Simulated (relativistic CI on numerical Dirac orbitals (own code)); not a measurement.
A reference radial Dirac CI calculation of Fl3+ gave the lowest total energy -49567.41663 Ha in 29 SCF steps, from this input:

```
atom Fl  Z=114  charge=3  electrons=111
nucleus A=290  rms_radius_fm=6.1036
hamiltonian dirac-coulomb  breit=on  qed=on  c_scale=1
orbitals kli  potential=per-configuration
slater_scale 1
correlation none
mixing on
grid step=0.0125 r_max=80.9
scf mixing=0.4 start=green max_iterations=150 tolerance=2e-08 node_fill=0.05
configurations
  [Rn] 5f14 6d10 7s
  [Rn] 5f14 6d9 7s2
end
```

One setting was then changed (and the iteration limit cut to 56), and the output read:

```
SCF 1: [Rn] 5f14 6d10 7s
 iter      energy (Ha)   residual   last orbital (Ha)
    1    -47684.970921   3.47e+00     -2.78146
    2    -47758.780272   1.55e+00     -1.81845
    3    -47766.835315   4.96e-01     -1.54014
    4    -47767.777504   1.56e-01     -1.54937
    5    -47767.826553   3.28e-02     -1.51855
    6    -47767.826215   1.28e-02     -1.50767
    7    -47767.830838   7.47e-03     -1.51279
    8    -47767.829538   6.06e-04     -1.51110
    9    -47767.829482   1.37e-04     -1.51083
   10    -47767.829456   3.49e-06     -1.51079
   11    -47767.829455   4.72e-07     -1.51079
   12    -47767.829455   4.03e-08     -1.51079
   13    -47767.829455   1.81e-09     -1.51079
SCF 2: [Rn] 5f14 6d9 7s2
 iter      energy (Ha)   residual   last orbital (Ha)
    1    -47686.165420   3.46e+00     -2.78146
    2    -47758.467745   1.55e+00     -1.83722
    3    -47766.535210   4.94e-01     -1.56362
    4    -47767.468326   1.50e-01     -1.57415
    5    -47767.509202   3.37e-02     -1.54515
    6    -47767.508312   1.20e-02     -1.53357
    7    -47767.513168   8.81e-03     -1.53909
    8    -47767.511601   8.16e-04     -1.53700
    9    -47767.511491   1.20e-04     -1.53668
   10    -47767.511465   5.05e-06     -1.53664
   11    -47767.511465   6.02e-07     -1.53665
   12    -47767.511465   8.08e-08     -1.53665
   13    -47767.511465   1.72e-09     -1.53665
orbital energies (Ha): 5f5/2 -4.9346  5f7/2 -4.6636  6s -6.2980  6p1/2 -5.3737  6p3/2 -3.6547  6d3/2 -1.8836  6d5/2 -1.7146  7s -1.5108
configuration averages (Ha): Dirac-Coulomb, Breit, QED
  6d10 7s                     -47767.829455   76.475367   42.685810
  6d9 7s2                     -47767.511465   76.476452   42.687996
levels: no., configuration, term, J, E (cm-1), weight
   1 6d10 7s                2S   1/2              0.0  1.00
   2 6d9 7s2                2D   5/2          56782.5  1.00
   3 6d9 7s2                2D   3/2          91097.4  1.00
lowest total energy -47648.668278 Ha
end: converged
```

Problem. Which setting was changed?
A. configuration list
B. SCF mixing
C. charge
D. nuclear radius

Solution. D. The nuclear radius 61.0357 fm. This setting is bad on purpose; its numbers may not be properties of the ion.
